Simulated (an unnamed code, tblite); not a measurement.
Removing an electron: (KMe)2 ring (C₂H₆K₂). The state is a singlet with charge 0. Geometry: B3LYP-D4/def2-SVP. The unnamed code, gas phase; energy differences of separate SCF runs; the oxidised species was run as a doublet alone.

Cartesian coordinates in Å:
```
K -0.7580 1.3497 0.7492
C -0.0189 1.1236 -1.9507
K 0.7655 -1.3460 -0.7472
C 0.0199 -1.1233 1.9509
H 0.4911 2.1057 -1.7898
H -1.0780 1.4066 -2.1712
H 0.3605 0.8192 -2.9523
H 1.0748 -1.4263 2.1649
H -0.5092 -2.0952 1.7907
H -0.3477 -0.8138 2.9554
```

The xTB rows come from tblite.

```tsv
level	−HOMO (eV)	vertical IE (eV)	−LUMO (eV)	HOMO–LUMO gap (eV)
GFN1-xTB	9.34	11.56	6.55	2.79
GFN2-xTB	7.04	10.02	5.86	1.18
PBE-D4/def2-TZVP	3.11	5.75	1.09	2.02
r2SCAN-D4/def2-TZVP	3.21	5.73	0.50	2.72
PBE0-D4/def2-TZVP	4.19	5.96	0.60	3.60
```

 Raw xTB energy differences between charge states are shifted by several eV; the methods need an empirical correction for them.
